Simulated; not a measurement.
The gradient vanishes at this geometry of SbH2 (point group C2v).

```xyz
3

Sb     0.0000     0.0000    -0.7991
H      1.2135     0.0000     0.3996
H     -1.2135     0.0000     0.3996
```
Charge 0, spin multiplicity 2.

Task: A frequency calculation with CAM-B3LYP/def2-TZVP with def2 ECPs, unrestricted follows. What does it show?

Result: Minimum. Vibrational wavenumbers (cm⁻¹): 862, 1981, 1984. At this point <S²> = 0.75. Spin–orbit coupling is left out, which matters for heavy atoms.
